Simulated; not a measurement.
Q: All-electron atom: the thorium ion Th+ in [Rn] 6d3 (not the ground configuration). All-electron calculation, scalar-relativistic Kohn-Sham, r2SCAN, spin-polarised, spherical densities, finite nucleus; open shells are filled with parallel spins first (spin-orbit coupling, left out, can overturn this in heavy ions); meta-GGA in the generalised Kohn-Sham scheme; Fermi nuclear charge, rms radius 5.7848 fm. Program: a radial shooting solver on a logarithmic mesh with Libxc functionals. Some entries of the table are withheld. Estimate them.

orbital  occ.  eigenvalue (hartree)  <1/r> (bohr^-1)  <r> (bohr)
1s down     1             -4043.932            117.9     0.01410
1s up       1             -4043.932            117.9     0.01410
2s up       1             -751.3543            27.80     0.05922
2s down     1             -751.3518            27.80     0.05922
2p up       3             -629.0863            23.49     0.05487
2p down     3             -629.0844            23.49     0.05487
3s up       1             -188.9675            10.28      0.1526
3s down     1             -188.9672            10.28      0.1526
3p up       3             -154.6975            9.053      0.1564
3p down     3             -154.6970            9.053      0.1564
3d up       5             -123.7980            8.411      0.1423
3d down     5             -123.7966            8.411      0.1423
4s up       1             -47.94431            4.468      0.3317
4s down     1             -47.94299            4.468      0.3317
4p up       3             -36.69595            3.958      0.3561
4p down     3             -36.69498            3.957      0.3561
4d up       5             -24.94316            3.571      0.3705
4d down     5             -24.94179            3.571      0.3705
4f up       7             -12.38158            3.219      0.3704
4f down     7             -12.37985            3.219      0.3704
5s up       1             -10.72475            1.985      0.6992
5s down     1             -10.71821            1.985      0.6993
5p up       3              -7.30250            1.721      0.7851
5p down     3              -7.29668            1.721      0.7856
5d up       5              -3.56305              (1)      0.9285
5d down     5              -3.55908              (2)      0.9288
6s up       1              -1.88707           0.8431       1.558
6s down     1              -1.87341           0.8540       1.540
6p up       3                   (3)              (4)       1.908
6p down     3                   (5)              (6)       1.862
6d up       3              -0.30776           0.4312       2.949
6d down     0              -0.20620           0.4430       2.951

A: 
(1) 5d up <1/r> (bohr^-1): 1.421
(2) 5d down <1/r> (bohr^-1): 1.420
(3) 6p up eigenvalue (hartree): -1.06909
(4) 6p up <1/r> (bohr^-1): 0.6745
(5) 6p down eigenvalue (hartree): -1.02425
(6) 6p down <1/r> (bohr^-1): 0.6935

Run time: the run behind this needed 0.36 s of wall time on one thread (processor not recorded).
